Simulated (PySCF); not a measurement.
C₂H₂Cl, doublet (typed; the unrestricted solution is spin-contaminated), geometry from GFN2-xTB.

PySCF was given this input:
```python
from pyscf import gto, scf, mp

mol = gto.Mole()
mol.atom = '''
    C     0.102105    0.675208    0.004852
    C     1.347315    1.045071    0.011872
    Cl   -0.734862   -0.751237   -0.007677
    H     2.192663    0.358067    0.010416
    H     1.603463    2.091291    0.019749
'''
mol.basis = 'pcseg-1'
mol.charge = 0
mol.spin = 1
mol.verbose = 4
mol.build()

mf = scf.UHF(mol)
mf.kernel()

pt = mp.MP2(mf, frozen=7)
pt.kernel()
print('E(MP2) = %.10f' % pt.e_tot)
mf.analyze()
```

Question: What is the computed MP2 correlation energy (MP2/pcseg-1 in PySCF)?

Answer: -0.3599 Eh

Question: Estimate the number of basis functions that MP2/pcseg-1 returns for this input.

Answer: 56

Question: Estimate the SCF-reference HOMO energy that MP2/pcseg-1 returns for this input.

Answer: -10.59 eV

Question: Estimate the nuclear repulsion energy that MP2/pcseg-1 returns for this input.

Answer: 81.4374 Eh

Question: What is the computed SCF-reference dipole moment (MP2/pcseg-1)?

Answer: 1.24 D

These values belong to the state on which the SCF converged, which isn't shown to be the lowest.
